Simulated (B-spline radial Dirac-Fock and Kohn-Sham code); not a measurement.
**What relativity does to the binding energies of Ds³⁷⁺**

System: darmstadtium as Ds³⁷⁺, [Xe] 4f14 5d5 (predicted ground configuration).

Both columns are ΔSCF binding energies of the configuration average from a B-spline atomic structure program: non-relativistic Hartree-Fock with a point nucleus, and Dirac-Fock with a finite nucleus and the Coulomb interaction alone, averaged over the two j levels with weights 2j+1.

```tsv
shell	Hartree-Fock (eV)	Dirac-Fock (eV)	shift (eV)	shift (%)
1s	147552.5	184348.4	+36795.97	+24.94
2s	27719.1	38288.4	+10569.28	+38.13
2p	26979.5	30704.4	+3724.85	+13.81
3s	8370.4	11180.1	+2809.66	+33.57
3p	7997.5	9095.8	+1098.36	+13.73
3d	7308.5	7287.5	-20.95	-0.29
4s	3195.5	4039.0	+843.47	+26.40
4p	3011.1	3339.0	+327.97	+10.89
4d	2667.4	2666.1	-1.36	-0.05
4f	2188.4	2112.9	-75.45	-3.45
5s	1551.7	1834.1	+282.32	+18.19
5p	1460.9	1570.5	+109.63	+7.50
5d	1304.7	1306.7	+1.99	+0.15
```

Relativity binds 1s, 2s, 2p, 3s, 3p, 4s, 4p, 5s, 5p, 5d more strongly, among those listed most of all 2s in relative terms, and 3d, 4d, 4f more weakly, because the contracted s and p shells screen the nucleus better.

Values without a named source are computed, but for edge energies of neutral atoms, which are taken from tables.
